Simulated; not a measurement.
Species: C2+. Configuration: [He] 2s2.

All-electron calculation, Dirac Kohn-Sham, PBE, spin-unpolarised, spherical densities, finite nucleus; Fermi nuclear charge, rms radius 2.4702 fm. Program: a radial shooting solver on a logarithmic mesh with Libxc functionals.

Energy parts (hartree):
part                     energy
total                 -36.47795
kinetic                36.42683
electron-nucleus      -80.58450
Hartree                12.04309
exchange-correlation   -4.36337

Orbitals (lengths in bohr, moments of r in powers of bohr; r(max) is where P^2 peaks):
\begin{tabular}{lrrrrr}
orbital & occ. & eigenvalue (hartree) & <r^2> & r(max) & <r^4> \\ \hline
1s1/2 & 2 & -11.33855 & 0.09878 & 0.1739 & 0.02572 \\
2s1/2 & 2 & -1.48388 & 2.184 & 1.125 & 8.351 \\
\end{tabular}

The highest occupied level is 2s1/2 at -40.378 eV. The electron density at the nucleus is 132.8 e/bohr^3. The density falls to 0.001 e/bohr^3 at r = 2.79 bohr. Summed over all electrons, <r^2> = 4.566 bohr^2, which gives a Langevin (diamagnetic) susceptibility term of -3.62 x 10^-6 cm^3/mol. For comparison, the ionisation energy in NIST's Atomic Spectra Database is 47.888 eV (measured). In exact Kohn-Sham theory the highest level is minus the ionisation energy, but local and semilocal functionals leave it too shallow, through self-interaction and a potential that decays too fast; potentials with the right tail come closer.

Timing: the calculation behind this needed 0.02 s of wall time on one thread (processor not recorded).
